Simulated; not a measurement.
# Ligand exchange: CBr3Cl + ZnHBr → CHBr2Cl + ZnBr2

Species: CBr3Cl (tribromochloromethane) `ClC(Br)(Br)Br`, singlet; ZnHBr `[ZnH][Br]`, singlet; CHBr2Cl (chlorodibromomethane) `ClC(Br)Br`, singlet; ZnBr2 `[Br][Zn][Br]`, singlet. The partners trade Br for H: C–Br and Zn–H bonds give way to C–H and Zn–Br.

Shapes, held fixed at every level: PBE0-D4/def2-TZVP. Programs: an electronic-structure code. Electronic energies: no zero-point or thermal term.

| level | kind | ΔE (kJ/mol) | core time (sum over the molecules) |
| --- | --- | --- | --- |
| HF/def2-SVP | Hartree–Fock | -294.1 | – |
| HF/def2-TZVPP | Hartree–Fock | -290.1 | – |
| SPW92/def2-TZVPP | LDA | -206.4 | 13 s |
| PBE-D4/def2-TZVPP | GGA | -213.3 | 24 s |
| r2SCAN-D4/def2-TZVPP | meta-GGA | -230.3 | 50 s |
| B3LYP-D4/def2-TZVPP | global hybrid | -228.1 | 59 s |
| r2SCAN0-D4/def2-TZVPP | global hybrid | -244.2 | 69 s |
| wB97M-V/def2-TZVPP | range-separated hybrid | -230.3 | 2.1 min |

wB97M-V/def2-TZVPP gives ΔE = -230.3 kJ/mol; the levels span -294.1 to -206.4. The median of the levels is -230.3. No measured value is set beside it here. Relativity is left out for Br, Zn. Core time is wall time times threads, on shared x86 and Arm servers, and rough.

Timing: 35 timed runs behind this (inputs of 3 to 5 atoms) took 0.95 to 59 s of wall time each (median 4.4 s), on 2 to 4 threads of AMD EPYC 7R13 or Arm Neoverse V1 (where recorded), plus one NVIDIA H100 GPU for 4 of the runs. Some hosts and some GPUs were shared, and the program was a development build.
